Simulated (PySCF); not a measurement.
Molecule: `InChI=1S/C2H10BP/c1-4(2)3/h4H,1-3H3`.

Bonds (- single, = double, # triple, : aromatic): B1-P2 1.906 Å, P2-C3 1.821 Å, P2-C4 1.821 Å. B1 carries H5, H6, H7; P2 carries H8; C3 carries H9, H10, H11; C4 carries H12, H13, H14. Formal charges: B1 -1, P2 +1.

Geometry PBE0-D3(BJ)/def2-SVP throughout; GIAO in PySCF 2.14.0 with density-fitted response routines, gas phase, one conformer, non-relativistic; equivalent atoms averaged; functional PBE0.

**Question.** How do the absolute shieldings σ depend on the basis set? (ppm; last column core-seconds on 1 thread of an x86-64 server CPU, shared host)

**Answer.** 
```csv
basis set,functions,B1,P2,C3/C4,H8,H9/H10/H11/H12/H13/H14,H5/H6/H7,core-s
STO-3G,34,162.6,639.2,223.5,30.54,31.61,32.46,5.5
6-31G,60,157.3,473.1,190.8,28.85,31.42,31.27,11
6-31G*,80,155.9,408.6,185.3,27.13,30.82,30.93,12
def2-SVP,110,155.2,436.2,184.0,26.69,30.30,30.50,16
"6-311+G(2d,p)",176,148.7,340.1,176.0,26.40,30.29,30.56,28
def2-TZVP,190,149.3,320.1,176.2,26.37,30.30,30.53,35
```

**Question.** Which nucleus moves most, in ppm?

**Answer.** P2 (phosphorus bonded to 2 C, B, H): from 320.1 ppm with def2-TZVP to 639.2 ppm with STO-3G. The smallest spread is 1.32 ppm, at H9/H10/H11/H12/H13/H14. Proton shifts span only some 12 ppm, so a few tenths of a ppm matter as much there as several ppm in carbon.

**Question.** Taking the largest basis, def2-TZVP (190 functions), as the yardstick, rank the others by their worst heavy-atom deviation.

**Answer.** 6-311+G(2d,p) 20.0 ppm (176 functions), 6-31G* 88.4 ppm (80 functions), def2-SVP 116.1 ppm (110 functions), 6-31G 153.0 ppm (60 functions), STO-3G 319.1 ppm (34 functions).

A small basis that lands close on one nucleus may do so by chance; judge by the trend and by all nuclei.
